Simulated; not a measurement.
C₃H₉Ga⁺, that is GaMe3 with one electron fewer. Charge 1, multiplicity 2. Geometry r2SCAN-D4/def2-SVP, that of the neutral singlet; atoms count from 1.

```xyz
13

Ga    0.003    0.008   -0.001
C    -1.844    0.596    0.362
H    -2.060    0.733    1.433
H    -2.560   -0.141   -0.041
H    -2.054    1.546   -0.159
C     0.619   -0.221   -1.860
H     0.894   -1.275   -2.038
H     1.533    0.371   -2.039
H    -0.133    0.068   -2.611
C     1.229   -0.367    1.498
H     2.241   -0.655    1.176
H     0.822   -1.180    2.124
H     1.312    0.516    2.155
```

Estimate the Mulliken populations from the PBE0/def2-TZVP orbitals of the program.


| atom | charge (e) | spin (α − β) |
| --- | --- | --- |
| Ga1 | 0.50 | 0.14 |
| C2 | -0.49 | 0.15 |
| H3 | 0.19 | 0.00 |
| H4 | 0.20 | 0.01 |
| H5 | 0.20 | 0.01 |
| C6 | -0.49 | 0.13 |
| H7 | 0.19 | 0.00 |
| H8 | 0.19 | 0.00 |
| H9 | 0.20 | 0.02 |
| C10 | -0.38 | 0.53 |
| H11 | 0.23 | 0.00 |
| H12 | 0.23 | 0.00 |
| H13 | 0.23 | 0.00 |
Mulliken values and Mayer orders depend strongly on the basis.

Where does the spin sit?

Summed by element: Ga 0.14, C 0.82, H 0.04, of 1 unpaired in all. Largest on single atoms: C10 0.53, C2 0.15, Ga1 0.14.

And the Mayer bond orders between bonded heavy atoms (over 0.3)?

Ga1–C2 0.97 (1.97 Å); Ga1–C6 0.97 (1.97 Å); Ga1–C10 0.72 (1.97 Å).
